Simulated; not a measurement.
Th III, 88 electrons, occupied as [Rn] 5f1 6d1. Calculated with a radial shooting solver on a logarithmic mesh with Libxc functionals: Dirac Kohn-Sham, PBE, spin-unpolarised, spherical densities, point nucleus; open shells are shared between the two j in proportion to 2j + 1.

Normalised radial functions P(r) = r R(r) (large component), r in bohr:

```
   r/bohr * 6d3/2, o 5f7/2 (the largest magnitude, 0.796, reaches the edge; | marks zero, & curves that meet)
 0.001645                             &
 0.002616                             &
 0.004194                             &
  0.00667                             &
  0.01061                             &
  0.01687                             &
  0.02683                             o*
  0.04268                             o *
  0.06788                             | o *
    0.108                             |   *o
   0.1717                            *|         o
   0.2731                      *      |           o
   0.4343                             |* o
   0.6907             o               |          *
    1.098  o                          |*
    1.747      o    *                 |
    2.779       *         o           |
    4.419                  *      o   |
    7.028                           *o|
```

6d3/2: eigenvalue -14.070 eV, 3 radial nodes at r = 0.157, 0.424, 1.11 bohr, <r> = 2.82 bohr, 90 % of the charge inside 4.20 bohr. 5f7/2: eigenvalue -13.300 eV, 1 radial node at r = 0.465 bohr, <r> = 1.69 bohr, 90 % of the charge inside 2.78 bohr.

Run time: the run behind this took 0.22 s on one thread (processor not recorded).
